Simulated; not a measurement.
Values are calculated unless marked as measured or tabulated.
The promethium ion Pm3+, configuration [Xe] 4f3 5f1 (not the ground configuration). Level of theory: scalar-relativistic Kohn-Sham, SCAN, spin-unpolarised, spherical densities, finite nucleus; meta-GGA in the generalised Kohn-Sham scheme; Fermi nuclear charge, rms radius 4.962 fm (a radial shooting solver on a logarithmic mesh with Libxc functionals).

Radial electron density D(r) = 4 pi r^2 rho(r):

r (bohr),D(r) (e/bohr)
0.0009604,3.169
0.001127,4.136
0.001312,5.309
0.001527,6.789
0.001792,8.753
0.002087,11.08
0.002429,13.95
0.002851,17.65
0.003319,21.88
0.003864,26.87
0.004534,32.96
0.005278,39.51
0.006145,46.67
0.007211,54.59
0.008395,62.09
0.009773,69.05
0.01147,75.14
0.01335,79.11
0.01554,80.85
0.01824,80.15
0.02123,77.51
0.02472,74.10
0.02901,71.49
0.03377,71.86
0.03932,76.31
0.04614,85.24
0.05371,95.65
0.06253,104.2
0.07338,106.9
0.08542,101.9
0.09945,91.70
0.1167,81.87
0.1359,79.35
0.1582,84.58
0.1856,92.26
0.2161,92.02
0.2515,79.47
0.2952,58.04
0.3436,41.30
0.4001,35.71
0.4695,39.37
0.5465,42.68
0.6363,39.15
0.7467,29.32
0.8692,19.87
1.012,13.92
1.188,11.00
1.382,9.222
1.609,7.023
1.889,4.344
2.199,2.239
2.56,0.9871
3.004,0.4481
3.497,0.3147
4.071,0.2828
4.777,0.2365
5.561,0.1626
6.474,0.08594
7.598,0.03144
8.845,0.008412
10.3,0.001509
12.08,0.0001519

D(r) has 4 maxima, at r = 0.0160, 0.0716, 0.199, 0.551 bohr, and minima at 0.0309, 0.132, 0.400 bohr, inside which lie 1.95, 11.14, 29.11 electrons.

Cost: the calculation behind this took 0.13 s of wall time on one thread (processor not recorded).
